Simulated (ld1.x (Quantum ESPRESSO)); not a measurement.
Transferability test, TM semilocal potential for mendelevium

* Element: Md (Z = 101)
* Generator: ld1.x (Quantum ESPRESSO) 7.5
* Type: norm-conserving Troullier–Martins (semilocal form)
* Functional: PBEsol
* Relativity: scalar-relativistic
* Frozen core: [Xe] 4f14 5d10 6s2
* Valence charge: 21
* Reference configuration: 5f13 6p6 6d0 7s1 7p0 (charge +1)
* Partial waves: 7s (bound): rc 2.75 bohr; 6p (bound): rc 2.50 bohr; 6d (bound, empty): rc 2.60 bohr; 5f (bound): rc 0.95 bohr
* Local potential: the f channel
* Core correction: a·sin(br)/r model core, default radius (core density twice the valence density)

Energies are relative to the spin-unpolarised reference configuration 5f13 6p6 6d0 7s1 7p0; without spin polarisation the order of configurations can differ from experiment.

**Question.** Give the all-electron excitation energy and the error of the potential for: 5f13 6p6 6d0 7s2 7p0; 5f13 6p6 6d0 7s0 7p0; 5f12 6p6 6d0 7s0 7p0; 5f13 6p6 6d1 7s1 7p0; 5f13 6p6 6d0 7s1.5 7p0; 5f14 6p6 6d0 7s0 7p0; 5f12 6p6 6d0 7s2 7p0.

**Answer.**

```tsv
valence configuration	charge	ΔE all-electron (eV)	error AE − PS (meV)
5f13 6p6 6d0 7s2 7p0	0	-6.827	+4.8
5f13 6p6 6d0 7s0 7p0	+2	12.688	-18
5f12 6p6 6d0 7s0 7p0	+3	40.668	+164
5f13 6p6 6d1 7s1 7p0	0	-3.109	+1.3
5f13 6p6 6d0 7s1.5 7p0	+0.5	-4.108	+2.8
5f14 6p6 6d0 7s0 7p0	+1	-0.789	-119
5f12 6p6 6d0 7s2 7p0	+1	4.951	-30
```

These tests converged, but a pseudo level misses the all-electron one widely, so the file describes the atom poorly there or has found another state: 5f12 6p6 6d0 7s0 7p0: empty 7p by 11.6 eV.

Timing: the run behind this took 2.1 s on one thread (processor not recorded).
